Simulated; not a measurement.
Two structures of C$_{3}$H$_{9}$Al, singlet, reached by relaxing down either side of one saddle point (PBE0-D4/def2-TZVP). Energies are electronic, without zero-point energy. Program: an electronic-structure code. Basis: def2-TZVPP and def2-QZVPP. Cores are frozen in the correlated methods. Extrapolation: Hartree–Fock as exp(−7.88 √X), correlation as X^−2.97. First:

```tsv
atom	x (Å)	y (Å)	z (Å)
Al1	-0.2119	0.8422	1.8246
C2	0.2297	1.0505	-0.0739
C3	-0.3189	-0.0363	-0.9968
C4	0.2553	-1.4063	-0.6773
H5	-1.4108	-0.0784	-0.9151
H6	-1.4592	-0.0453	2.2640
H7	0.6299	1.5978	2.9440
H8	-0.1478	2.0385	-0.3776
H9	1.3197	1.1261	-0.1820
H10	-0.1052	0.2055	-2.0447
H11	-0.0010	-1.7143	0.3437
H12	-0.1261	-2.1768	-1.3513
H13	1.3464	-1.4029	-0.7576
```

Second:

```
atom    x (Å)    y (Å)    z (Å)
 Al1  -1.0038   0.6067   1.3359
  C2   0.9315   0.9579  -0.1322
  C3   0.2000   0.1160  -0.8798
  C4   0.3080  -1.3667  -0.8556
  H5  -2.2527   0.2472   0.4067
  H6  -0.3528  -0.5749   2.1854
  H7  -0.8580   2.1142   1.8332
  H8   0.8615   2.0311  -0.2595
  H9   1.6775   0.5861   0.5642
 H10  -0.5021   0.5370  -1.5955
 H11   0.9859  -1.7122  -0.0749
 H12  -0.6716  -1.8262  -0.7025
 H13   0.6768  -1.7160  -1.8255
```

Task: Which bonds change from the first to the second?

Result: C₃H₉Al ([CH3][CH2][CH2][AlH2]) → C₃H₆ (C=CC) + AlH₃; bonds formed: Al1–H5; bonds broken: Al1–C2, C3–H5.

Task: Give the saddle point's structure and its height above each. (Judge from chemistry; the value comes from the calculation.)

Result: The calculation gives: 121.7 kJ/mol above the first and 52.6 kJ/mol above the second (CCSD(T) at an estimated basis limit (MP2 extrapolated from triple and quadruple zeta, plus CCSD(T) − MP2 in triple zeta)).
```
13
angstrom
Al -0.6817 0.7486 1.4050
C 0.8985 0.8863 -0.0072
C -0.0424 0.1183 -0.7010
C 0.1474 -1.3514 -0.9023
H -1.5111 -0.0843 0.2319
H -0.2257 -0.2857 2.5181
H -1.3228 2.1871 1.5834
H 1.0063 1.9380 -0.2432
H 1.7527 0.3862 0.4362
H -0.6680 0.6232 -1.4308
H 0.5669 -1.8189 -0.0097
H -0.7828 -1.8559 -1.1609
H 0.8629 -1.4916 -1.7195
```

T1 diagnostic: at most 0.015.

Such eliminations are a main way in which metal alkyl precursors decompose in metal-organic vapour deposition.

Labels in which every atom is bracketed show which atoms are joined, not bond orders.

For scale, one of the runs: CCSD(T)/def2-TZVPP, 261 basis functions (an equivalent command: `dft run in.yaml --threads 4`). The run took 100 s on 4 CPU threads (shared host), with 6.1 GiB of host memory at its peak.
